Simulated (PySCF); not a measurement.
**GeH4O4**

GeH4O4 is a small molecule, neutral, singlet. The structure, one conformer, was relaxed in the gas phase by PBE0-D3(BJ)/def2-SVP. No frequency run checks that it is a minimum.

SMILES: [OH][Ge]([OH])([OH])[OH]

```
atom   x (Å)   y (Å)   z (Å)
  O1   0.963   1.187   0.653
 Ge2  -0.139  -0.022   0.017
  O3   0.697  -1.561   0.142
  O4  -1.623   0.135   0.943
  O5  -0.594   0.148  -1.671
  H6   1.884   0.944   0.505
  H7   0.380  -2.193  -0.513
  H8  -1.452   0.448   1.838
  H9  -1.355   0.730  -1.778
```

Shieldings: GIAO PBE0/pcSseg-2. Shifts are against computed references at the same level: H TMS (σ 31.24 ppm). Core levels by delta-SCF with SCAN, pcX-2 on the ionised atom and pcseg-1 elsewhere, spin-free X2C; from the vacuum level, for chosen atoms.

Problem. Give the shieldings and core levels atom by atom.

Solution. 
```json
{"atoms": "O1 O3 O4 O5", "bonded to": "1 Ge + 1 H", "σ (ppm)": "285.5", "δ (ppm)": "-", "core level (eV)": "1s 538.69"}
{"atoms": "Ge2", "bonded to": "4 O", "σ (ppm)": "1345.2", "δ (ppm)": "-", "core level (eV)": "-"}
{"atoms": "H6 H7 H8 H9", "bonded to": "1 O", "σ (ppm)": "29.86", "δ (ppm)": "1.39", "core level (eV)": "-"}
```

Values are those of this one static structure; atoms that internal rotation interchanges would show their mean in an NMR spectrum.

Problem. By CAM-B3LYP/def2-SVPD (TDDFT singlets, Tamm-Dancoff triplets, ionisation by delta-SCF), where does absorption start, and what does vertical ionisation take?

Solution. The lowest singlet lies at 7.43 eV (f 0.025), the strongest of the first 6 at 7.89 eV (f 0.181), the lowest triplet at 6.99 eV; vertical ionisation takes 11.96 eV.

Shieldings and excitations lack spin-orbit coupling, which matters at and next to atoms heavier than Zn.

Run times: 3 timed runs behind this (inputs of 9 atoms) needed 5.1 to 96 s of wall time each, on one thread of Arm Neoverse V1. For example: PBE0/pcSseg-2 NMR shielding, 32 s; TDDFT CAM-B3LYP/def2-SVPD, 96 s. This isn't a like-for-like benchmark. The hosts were shared, so the times are rough.
